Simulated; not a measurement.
Calculated with an electronic-structure code (gas phase, PBE0-D4/def2-TZVP geometries, no zero-point term in ΔE). CCSD(T)/CBS adds triple-zeta CCSD(T) − MP2 to the extrapolated MP2 energy (def2 sets, frozen cores). Functionals use def2-TZVPP. One conformer a species, not always the lowest.

Reaction (substitution at a C–Si bond): `C[SiH](N)C=N` + `NC(N)O` → `COC(N)N` + `N=C[SiH2]N`

| level | ΔE (kJ/mol) | difference from CCSD(T)/CBS |
| --- | --- | --- |
| PBE0-D4 | 92.1 | 0.1 |
| PBE | 89.7 | -2.3 |
| HF/def2-TZVPP | 73.4 | -18.6 |
| MP2/def2-TZVPP | 94.1 | 2.1 |
| SCS-MP2/def2-TZVPP | 85.8 | -6.2 |
| CCSD(T)/def2-TZVPP | 87.1 | -4.9 |
| HF/def2-QZVPP | 73.6 | -18.4 |
| MP2/def2-QZVPP | 97.0 | 5.0 |
| HF/CBS(def2) | 73.7 | -18.3 |
| CCSD/CBS(def2) | 91.0 | -1.0 |
| CCSD(T)/CBS | 92.0 | 0 |

Largest T1 diagnostic among the species: 0.012.

In def2-TZVPP, CCSD(T) changes the Hartree–Fock value by +13.7 kJ/mol (the triples alone add +1.0 kJ/mol) and MP2 changes it by +20.8 kJ/mol.

CCSD(T)/CBS has its own doubt, a few kJ/mol and more with outer-core shells, so smaller differences from it don't rank the levels.

Wall-clock times of runs on species here (10 to 13 atoms): PBE0-D4/def2-TZVPP single point (4 runs), 1.9 to 3.4 s each; PBE0-D4/def2-TZVP vibrational analysis (3 runs), 78 s to 2.8 min each. They ran on 2 to 4 threads of various AMD EPYC, Arm Neoverse and Intel Xeon processors. The hosts were shared, so the times are rough. The program was a development build.
